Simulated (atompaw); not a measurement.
Pseudopotential generation for praseodymium: PAW (atompaw), LDA (PW92), scalar-relativistic.

The input file (atompaw 4.2.0.5):

```
Pr 59
LDA-PW scalarrelativistic loggrid 2001 logderivrange -5 5 251
6 6 5 4 0 0
6 1 0
5 2 0
4 3 3
0 0 0
c
c
c
c
v
v
c
c
c
v
v
c
c
v
v
3
3.00 2.50 2.35 1.75
n
n
y
0.95
n
y
0.25
n
custom rrkj gramschmidtortho gaussian
4 1 troulliermartins
2.80
3.00
1.95
3.00
3.00
3.00
1.25
1.25
PWSCFOUT
UPFDX 0.0125d0 UPFXMIN -7.d0 UPFZMESH 59.d0
END
```

Command:

```bash
atompaw < Pr.input > Pr.log
```

The program printed (summary file):

```
[... start of the log left out ...]
         rc =    3.0171456802732606
        irc =         1514
   rc_shape =    2.5157836388707491
    rc_vloc =    2.3520274805474526
    rc_core =    1.7609554180038891
   Vloc: Norm-conserving Troullier-Martins with l= 4;e=   1.0000E+00
   Projector type: RRKJ pseudization + Gram-Schmidt ortho.
   Gaussian compensation charge shape with gausstol =   1.0000E-04

 Number of basis functions     8
 No.   n  nodes  l      Energy         Cp coeff         Occ
  1    5    4    0   -0.2876472E+01  0.1000000E+01  0.2000000E+01
  2    6    5    0   -0.2639317E+00 -0.1154885E+00  0.2000000E+01
  3    5    3    1   -0.1583124E+01  0.1000000E+01  0.6000000E+01
  4    6    4    1   -0.9475624E-01 -0.1564315E+00  0.0000000E+00
  5    5    2    2   -0.1583496E+00  0.1000000E+01  0.0000000E+00
  6  999    3    2    0.9500000E+00 -0.2028917E+00  0.0000000E+00
  7    4    0    3   -0.1053976E+00  0.1000000E+01  0.3000000E+01
  8  999    1    3    0.2500000E+00 -0.7134812E-03  0.0000000E+00

 Eigenvalues of overlap operator (in the basis of projectors):
    1       -7.47350259E-02
    2        4.15723164E-02
    3        6.64697679E-02
    4        2.77290766E-01
    5        1.00095121E+00
    6        4.52491717E+00
    7        1.09023403E+01
    8        1.29195054E+01

The overlap operator has at least one negative eigenvalue!
It might be not positive definite...
Program is stopping.
This probably means that your projectors are too similar
or that your PAW basis is incomplete.
Advice: try to change your input parameters (f.i. : reference energies).
```

The run stopped because the overlap operator built from these waves and projectors is not positive definite.

The run took about 32 s on one core of a shared server CPU.
